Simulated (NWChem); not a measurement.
```
                SMILES  formula  geometry optimised at
-  -------------------  -------  ---------------------
A    [OH][Al]([OH])[I]  AlH2O2I          PBE0/def2-SVP
B               CB(N)F   CH5BFN          PBE0/def2-SVP
C  [CH3][In]([NH2])[F]  CH5FInN          PBE0/def2-SVP
D  [CH3][Al]([NH2])[F]  CH5AlFN          PBE0/def2-SVP
```

Question: Rank by static isotropic polarisability, lowest first, as NWChem gives it at PBE/def2-SVPD; def2 core potentials past Kr. Flexible species stand in one conformer each, which need not be the lowest.

Answer: B (38.6 bohr³), D (48.8 bohr³), C (60.5 bohr³), A (70.8 bohr³)
